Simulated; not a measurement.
Reactions of `N[SiH2][SiH](F)S`.

Calculated with an electronic-structure code (gas phase, PBE0-D4/def2-TZVP geometries, no zero-point term in ΔE). CCSD(T)/CBS is the MP2 limit (def2-TZVPP, def2-QZVPP) plus CCSD(T) − MP2 in def2-TZVPP, frozen cores. This one scheme is used for every species. DFT in def2-TZVPP. One conformer a species, not always the lowest.

```
                                           reaction  CCSD(T)/CBS(def2) (kJ/mol)
`N[SiH2][SiH](F)S` + H₂O → `O[SiH](F)S` + `N[SiH3]`                           ?
`N[SiH2][SiH](F)S` + CH₄ → `C[SiH](F)[SiH2]N` + H₂S                          74
`N[SiH2][SiH](F)S` + H₂O → `N[SiH2][SiH](O)F` + H₂S                         -33
       `N[SiH2][SiH](F)S` → `N[SiH](F)S` + `[SiH2]`                         199
```

(1) Fill in the missing values. (An estimate is asked.)

Largest T1 diagnostic: 0.014, for `[SiH2]`.

Results:

(1) Computed: `N[SiH2][SiH](F)S` + H₂O → `O[SiH](F)S` + `N[SiH3]`: -115.9 kJ/mol.

Wall times of runs on species here: CCSD(T)/def2-TZVPP single point (10 runs), 0.3 s to 4.4 min each. They ran on 2 to 4 threads of Arm Neoverse V1 or Arm Neoverse V2 (where recorded). Some shared hosts; development build.
